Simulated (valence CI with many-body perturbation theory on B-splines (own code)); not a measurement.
**At⁵³⁺: electric-dipole lines**

Calculated by valence CI with perturbative core correlation (CI+MBPT): four valence electrons over a frozen Dirac-Fock core [Ar] 3d10, radial functions for each j: 11 s, 11 p, 9 d, 7 f, 5 g, 2 h, 1 i, with the one-electron correlation potential Σ1, the two-electron term Σ2, the three-electron term Σ3, Breit, model QED; selected CI, second order for the rest (own B-spline code, finite nucleus).

No measured spectrum was set against this ion. As an estimate, large intervals hold to a few tenths of a per cent, small ones and those within an open d or f shell to about a per cent.

Lines 151 to 200 of 259 in falling wavelength, among levels below 6546.0 × 10³ cm⁻¹, chosen from the strongest by gf and those to the six lowest levels. Wavelengths and rates use the calculated energies. Electric multipoles are in the length gauge, E1 and E2 with the static RPA response of the core. Weak lines are less certain than strong ones. Lines between different terms over intervals too small for the method are left out, as are lines whose strength nearly cancels. The highest levels of a list are the least certain.

Levels are named by their leading jj configuration (3d3/2^4 stands for four electrons in 3d with j = 3/2), which in mixed levels can hold well under half, so a name can repeat and another be missing. Letters in brackets count levels of one name in rising energy.

| λ vac (Å) | Upper | Lower | A (s⁻¹) | S (a.u.) |
| --- | --- | --- | --- | --- |
| 36.82 | (4s 4p1/2 4p3/2 4d3/2) J=2 [b] | (4s^2 4p1/2 4d3/2) J=2 | 1.02e+12 | 1.26e-01 |
| 36.67 | (4s 4p1/2 4p3/2 4d5/2) J=1 [b] | (4s^2 4p1/2 4d5/2) J=2 | 4.97e+11 | 3.63e-02 |
| 36.60 | (4p1/2^2 4p3/2^2) J=0 | (4s 4p1/2^2 4p3/2) J=1 | 1.49e+12 | 3.61e-02 |
| 36.42 | (4s 4p1/2 4p3/2^2) J=1 [a] | (4s^2 4p1/2 4p3/2) J=2 | 8.79e+10 | 6.29e-03 |
| 36.42 | (4s 4p1/2 4p3/2 4d3/2) J=0 [b] | (4s^2 4p1/2 4d3/2) J=1 | 1.32e+12 | 3.13e-02 |
| 36.38 | (4s 4p1/2 4p3/2 4d3/2) J=3 [b] | (4s^2 4p1/2 4d3/2) J=2 | 1.78e+11 | 2.96e-02 |
| 36.37 | (4s 4p1/2^2 4p3/2) J=1 | (4s^2 4p1/2^2) J=0 | 1.05e+12 | 7.48e-02 |
| 36.34 | (4s 4p3/2^3) J=1 | (4s^2 4p3/2^2) J=0 | 1.21e+12 | 8.61e-02 |
| 36.34 | (4s 4p1/2 4p3/2 4d3/2) J=2 [d] | (4s^2 4p1/2 4d3/2) J=1 | 2.10e+12 | 2.48e-01 |
| 36.30 | (4s 4p1/2 4p3/2 4d3/2) J=1 [b] | (4s^2 4p1/2 4d3/2) J=2 | 5.18e+11 | 3.67e-02 |
| 36.22 | (4s 4p1/2 4p3/2 4d3/2) J=2 [c] | (4s^2 4p1/2 4d3/2) J=2 | 1.42e+11 | 1.67e-02 |
| 36.21 | (4s 4p1/2 4p3/2^2) J=2 [b] | (4s^2 4p1/2 4p3/2) J=2 | 1.94e+12 | 2.28e-01 |
| 36.02 | (4s 4p1/2 4p3/2^2) J=1 [b] | (4s^2 4p1/2 4p3/2) J=2 | 1.72e+12 | 1.19e-01 |
| 35.99 | (4s 4p1/2 4p3/2 4d3/2) J=1 [c] | (4s^2 4p1/2 4d3/2) J=2 | 1.49e+12 | 1.03e-01 |
| 35.90 | (4s 4p1/2 4p3/2 4d5/2) J=1 [c] | (4s^2 4p1/2 4d5/2) J=2 | 6.41e+11 | 4.39e-02 |
| 35.88 | (4s 4p1/2 4p3/2^2) J=1 [a] | (4s^2 4p1/2 4p3/2) J=1 | 1.27e+12 | 8.71e-02 |
| 35.86 | (4s 4p1/2 4p3/2 4d5/2) J=2 [c] | (4s^2 4p1/2 4d5/2) J=3 | 1.16e+12 | 1.32e-01 |
| 35.86 | (4s^2 4p1/2 4f7/2) J=3 | (4s 4p1/2^2 4p3/2) J=2 | 1.81e+10 | 2.89e-03 |
| 35.85 | (4s 4p1/2 4p3/2 4d3/2) J=3 [c] | (4s^2 4p1/2 4d3/2) J=2 | 2.09e+12 | 3.32e-01 |
| 35.75 | (4s 4p1/2 4p3/2 4d5/2) J=2 [c] | (4s^2 4p1/2 4d5/2) J=2 | 1.14e+11 | 1.28e-02 |
| 35.73 | (4p1/2^2 4p3/2^2) J=2 | (4s 4p1/2^2 4p3/2) J=2 | 6.64e+11 | 7.47e-02 |
| 35.70 | (4s 4p1/2 4p3/2 4d5/2) J=3 [d] | (4s^2 4p1/2 4d5/2) J=3 | 1.19e+12 | 1.86e-01 |
| 35.67 | (4s 4p1/2 4p3/2^2) J=2 [b] | (4s^2 4p1/2 4p3/2) J=1 | 1.43e+10 | 1.60e-03 |
| 35.49 | (4s 4p1/2 4p3/2^2) J=1 [b] | (4s^2 4p1/2 4p3/2) J=1 | 8.30e+11 | 5.49e-02 |
| 35.42 | (4s 4p1/2 4p3/2 4d5/2) J=2 [d] | (4s^2 4p1/2 4d5/2) J=3 | 4.47e+11 | 4.91e-02 |
| 35.31 | (4s 4p1/2 4p3/2 4d5/2) J=2 [d] | (4s^2 4p1/2 4d5/2) J=2 | 9.49e+11 | 1.03e-01 |
| 35.18 | (4s 4p3/2^3) J=1 | (4s^2 4p3/2^2) J=2 | 2.58e+12 | 1.66e-01 |
| 34.56 | (4s 4p1/2 4p3/2 4d3/2) J=1 [d] | (4s^2 4p1/2 4d3/2) J=2 | 8.62e+10 | 5.27e-03 |
| 34.22 | (4s 4p1/2 4p3/2 4d3/2) J=0 [a] | (4s 4p1/2^2 4p3/2) J=1 | 1.03e+11 | 2.03e-03 |
| 34.19 | (4s 4p1/2 4p3/2 4d3/2) J=1 [a] | (4s 4p1/2^2 4p3/2) J=1 | 1.03e+07 | 6.08e-07 |
| 34.13 | (4s 4p1/2 4p3/2 4d3/2) J=2 [a] | (4s 4p1/2^2 4p3/2) J=1 | 7.67e+10 | 7.52e-03 |
| 34.04 | (4s 4p1/2 4p3/2 4d3/2) J=2 [d] | (4s^2 4p1/2 4d3/2) J=2 | 4.35e+11 | 4.24e-02 |
| 33.71 | (4s 4p1/2 4p3/2 4d5/2) J=2 [a] | (4s^2 4p1/2 4d3/2) J=2 | 1.98e+09 | 1.87e-04 |
| 33.08 | (4s 4p1/2 4p3/2 4d5/2) J=3 [a] | (4s^2 4p1/2 4d3/2) J=2 | 3.06e+08 | 3.82e-05 |
| 32.60 | (4s 4p1/2 4p3/2 4d5/2) J=3 [b] | (4s^2 4p1/2 4d3/2) J=2 | 1.85e+09 | 2.22e-04 |
| 32.59 | (4s 4p1/2 4p3/2 4d3/2) J=1 [a] | (4s 4p1/2^2 4p3/2) J=2 | 3.14e+10 | 1.61e-03 |
| 32.59 | (4s 4p1/2 4p3/2 4d5/2) J=1 [a] | (4s^2 4p1/2 4d3/2) J=2 | 2.35e+10 | 1.20e-03 |
| 32.54 | (4s 4p1/2 4p3/2 4d3/2) J=2 [a] | (4s 4p1/2^2 4p3/2) J=2 | 1.94e+11 | 1.65e-02 |
| 32.35 | (4s 4p1/2 4p3/2 4d5/2) J=2 [b] | (4s^2 4p1/2 4d3/2) J=2 | 7.05e+09 | 5.89e-04 |
| 32.24 | (4s 4p1/2 4p3/2 4d3/2) J=3 [a] | (4s 4p1/2^2 4p3/2) J=2 | 4.44e+10 | 5.14e-03 |
| 32.18 | (4s 4p1/2 4p3/2 4d3/2) J=2 [b] | (4s 4p1/2^2 4p3/2) J=1 | 7.46e+10 | 6.13e-03 |
| 31.85 | (4s 4p1/2 4p3/2 4d5/2) J=3 [c] | (4s^2 4p1/2 4d3/2) J=2 | 3.98e+08 | 4.44e-05 |
| 31.77 | (4s 4p1/2 4p3/2 4d3/2) J=1 [b] | (4s 4p1/2^2 4p3/2) J=1 | 1.03e+11 | 4.87e-03 |
| 31.71 | (4s 4p1/2 4p3/2 4d3/2) J=2 [c] | (4s 4p1/2^2 4p3/2) J=1 | 1.39e+10 | 1.09e-03 |
| 31.64 | (4s 4p1/2 4p3/2 4d5/2) J=1 [b] | (4s^2 4p1/2 4d3/2) J=2 | 3.69e+09 | 1.73e-04 |
| 31.54 | (4s 4p1/2 4p3/2 4d3/2) J=1 [c] | (4s 4p1/2^2 4p3/2) J=1 | 4.10e+10 | 1.90e-03 |
| 31.19 | (4s^2 4d3/2^2) J=2 | (4s^2 4p1/2 4d3/2) J=1 | 3.69e+12 | 2.76e-01 |
| 31.06 | (4s 4p1/2 4p3/2 4d5/2) J=1 [c] | (4s^2 4p1/2 4d3/2) J=2 | 2.81e+09 | 1.25e-04 |
| 30.95 | (4s 4p1/2 4p3/2 4d5/2) J=2 [c] | (4s^2 4p1/2 4d3/2) J=2 | 4.15e+08 | 3.04e-05 |
| 30.82 | (4s 4p1/2 4p3/2 4d5/2) J=3 [d] | (4s^2 4p1/2 4d3/2) J=2 | 2.24e+09 | 2.26e-04 |

Run time: the run behind this took 5.5 min on one thread of Intel Xeon Platinum 8259CL (Skylake/Cascade Lake). The host was shared, so the time is rough.
